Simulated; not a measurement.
The numbers below are computed, except where a source is named.
Trend from Li to Fr: ionisation energy by Delta-SCF between NIST ground configurations, and size. Code: a radial shooting solver on a logarithmic mesh with Libxc functionals. Model: Dirac Kohn-Sham, PBE, spin-unpolarised, spherical densities, point nucleus.

species  configuration  IE (eV)  NIST (eV)  kind  -e(HOMO) (eV)  outermost  <r> outermost (bohr)
Li            [He] 2s1    5.296      5.392  exp.  2.874 (2s1/2)      2s1/2                  3.91
K             [Ar] 4s1    4.314      4.341  exp.  2.319 (4s1/2)      4s1/2                  5.01
Rb            [Kr] 5s1    4.153      4.177  exp.  2.231 (5s1/2)      5s1/2                  5.25
Cs            [Xe] 6s1    3.863      3.894  exp.  2.086 (6s1/2)      6s1/2                  5.69
Fr            [Rn] 7s1    4.033      4.073  exp.  2.172 (7s1/2)      7s1/2                  5.52

Reference values: NIST Atomic Spectra Database (exp. = measured, semi-emp. = semi-empirical, theory = theoretical value adopted there). Spin polarisation and multiplet splitting are left out, so open shells lie too high by an amount that depends on their filling. Nuclear size, the Breit interaction and QED, all absent here, shift the 1s and 2s values of heavy ions.

Beside tabulated values, note that spin-unpolarised runs miss the spin-polarisation part of the exchange energy of open shells.

Run times: 10 timed runs behind this needed 0.03 to 0.27 s of wall time each (median 0.15 s), on one thread (processor not recorded).
